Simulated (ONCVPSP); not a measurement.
Ac: one change to an ONCV potential, before and after

Ac, optimised norm-conserving Vanderbilt (ONCV), made with ONCVPSP 4.0.1 (LDA (Perdew-Wang 92), fully relativistic). Core [Xe] 4f14 5d10, reference 6s2 6p6 6d1 (charge +2). Waves: 6s: rc 2.55 bohr, ncon 5, nbas 9, qcut 5 1/bohr, 2 projectors, debl 2.6 Ha; 6p: rc 2.00 bohr, ncon 3, nbas 6, qcut 3.7 1/bohr, 2 projectors, debl 0.5 Ha; 6d: rc 4.00 bohr, ncon 4, nbas 9, qcut 3.4 1/bohr, 1 projector; f scattering state at 0.19 Ha: rc 4.20 bohr, ncon 4, nbas 7, qcut 2.5 1/bohr, 1 projector. Local part: polynomial inside 1.25 bohr (lpopt 5, dvloc0 6 Ha). Core correction: Teter function, fcfact 4, rcfact 1.65.

Open shells are filled in proportion to 2j + 1.

In the s channel the program set the typed energies aside and used -1.953, 0.050 Ha. In the p channel the program set the typed energies aside and used -1.134, 0.250 Ha (j = l + 1/2; the other j can differ). In the f channel the program set the typed energies aside and used -0.442 Ha (j = l + 1/2; the other j can differ).

All-electron outer shells of the reference configuration (LDA (PZ), scalar-relativistic, ld1.x):

```csv
shell,level (eV),outermost node (bohr),outermost maximum (bohr)
6p,-32.69,0.95,1.75
6d,-13.56,1.17,2.49
```

Change: p: rc 1.92.

Cutoffs: the cutoffs (Ha) at which the residual kinetic energy of the hardest occupied pseudo-wave falls to 1 and 0.1 mHa per electron; they do not see the model core or the augmentation charge, which bear on the density cutoff. Errors are all-electron minus pseudo energies relative to the spin-unpolarised reference configuration.

Predict the effect on cutoff, ghosts and configuration errors.

The potential gets harder (22 Ha and 40 Ha → 26 Ha and 44 Ha); both files keep a bound ghost (s); the errors of the 3 common tests hardly move. A smaller radius makes the pseudo-wave follow the all-electron one further in, where it bends more sharply, so more plane waves are needed.

| quantity | base | changed |
| --- | --- | --- |
| cutoff, loose | 22 Ha | 26 Ha |
| cutoff, tight | 40 Ha | 44 Ha |
| loose cutoff by channel | s 9.4 Ha, p 22 Ha, d 3.8 Ha | s 9.4 Ha, p 26 Ha, d 3.8 Ha |
| bound ghosts | s | s |
| GHOST(+) flags under 300 eV | f7/2 at 9.4 eV, f5/2 at 10.0 eV, p3/2 at 55.3 eV, p1/2 at 78.3 eV | f7/2 at 9.4 eV, f5/2 at 10.0 eV, p3/2 at 52.3 eV, p1/2 at 84.6 eV |
| tests with a reliable result | 3 of 4 | 3 of 4 |
| error for 6s2 6p6 6d1 7s2, meV [ΔE -17.96 eV] | -9.4 | -9.6 |
| error for 6s2 6p6 6d1 7s1, meV [ΔE -11.51 eV] | -3.6 | -3.6 |
| error for 6s2 6p6 6d0, meV [ΔE 17.21 eV] | -17 | -17 |
| s: phases at 2.59 bohr within 0.05 rad from the reference energy up to (Ha; the scan ends near 5) | 4.1 | 4.1 |
| d5/2: phases at 4.06 bohr within 0.05 rad from the reference energy up to (Ha; the scan ends near 5) | -0.0 | -0.0 |
| d3/2: phases at 4.06 bohr within 0.05 rad from the reference energy up to (Ha; the scan ends near 5) | 0.0 | 0.0 |
| f7/2: phases at 4.25 bohr within 0.05 rad from the reference energy up to (Ha; the scan ends near 5) | -0.4 | -0.4 |
| f5/2: phases at 4.25 bohr within 0.05 rad from the reference energy up to (Ha; the scan ends near 5) | -0.4 | -0.4 |
| rms error of d²Exc/dni dnj with the model core, mHa | 2.44 | 2.44 |

 A true bound ghost makes a file unfit for plane-wave use even where its test errors are small: the radial tests pick states by their node count and pass the ghost by.

Of two timed runs behind this, the shorter took 7.5 s of wall time and the longer 7.7 s, on one thread (processor not recorded).
